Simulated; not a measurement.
Problem. Isoelectronic series with 16 electrons, all held in the configuration [Ne] 3s2 3p4, which need not be the ground one along the series. Method: non-relativistic Kohn-Sham, LDA (Slater exchange, Perdew-Wang correlation), spin-unpolarised, spherical densities, point nucleus; computed with a radial shooting solver on a logarithmic mesh with Libxc functionals. Total energies (hartree) and orbital eigenvalues (eV):

ion    E (hartree)         3p         3s         2p         2s
Mt93+  -26090.9179  -14267.31  -14493.93  -33938.81  -34517.88
Rg95+  -27086.8417  -14861.47  -15092.74  -35311.93  -35902.37
Mc99+  -29134.6893  -16086.08  -16326.65  -38139.81  -38752.98

Estimate the row of Ts101+.

Solution. E (hartree) -30186.6131; 3p -16716.52; 3s -16961.75; 2p -39594.56; 2s -40219.11.

Timing: 4 timed runs behind this took 0.06 to 0.07 s of wall time each, on one thread (processor not recorded).
